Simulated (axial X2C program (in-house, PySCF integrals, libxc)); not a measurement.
**BkNC: a free-ion multiplet in an axial field**

Computed with an in-house all-electron X2C program for linear molecules (integrals from PySCF): two-component X2C with atomic mean-field Coulomb and Gaunt terms, basis Bk dyall-v3z, N dyall-av3z, C dyall-v3z (cores contracted in-house). Orbitals come from Hartree–Fock averaged over the configuration Bk f8 s2; CI then distributes these electrons over the f, s shells of Bk.

Bk–N–C held linear, bonds 2.250 and 1.170 Å (the second held).

Q: Which level do Hund's rules give for f8, how many Ω levels does it split into, and what is its Landé factor?

A: S = 3, L = 3, J = 6 (7F6). It gives Ω = 0 to 6, 7 levels. gJ = 3/2 + [S(S+1) − L(L+1)]/[2J(J+1)] = 1.500, so g∥ = 2gJΩ.

The computed levels compare thus:

| Ω | energy (cm⁻¹) | g∥ computed | 2gJΩ |
| --- | --- | --- | --- |
| 6 | 0 | 17.60 | 18.00 |
| 5 | 191 | 14.58 | 15.00 |
| 4 | 430 | 11.53 | 12.00 |
| 3 | 696 | 8.48 | 9.00 |
| 2 | 954 | 5.50 | 6.00 |
| 1 | 1149 | 2.67 | 3.00 |
| 0 | 1222 | 0.00 | 0.00 |

The 7 lowest levels are just these Ω; they span 1222 cm⁻¹, the lowest has Ω = 6, and the next level lies at 4569 cm⁻¹. Departures of g∥ from 2gJΩ come from intermediate coupling and from mixing with the higher-lying level J − 1 of the term. The computed g∥ is the magnitude of 2⟨Lz + ge Sz⟩.

Dynamic correlation is missing, so gaps between terms are too wide and other configurations may lie lower; the lowest level listed is that of this model, not necessarily the ground state. At most 4 roots were kept for each Ω > 0 (twice that for Ω = 0) within 2.2 eV of the lowest, so higher up levels can be missing between those listed; levels with Ω > 0 are doubly degenerate and listed once, Ω = 0 levels singly. The molecule was held linear; bending was not examined.

Timing: the calculation behind this (3 atoms in its input) took 7.6 s (wall time) on one thread of Arm Neoverse N1. The host was shared with other jobs.
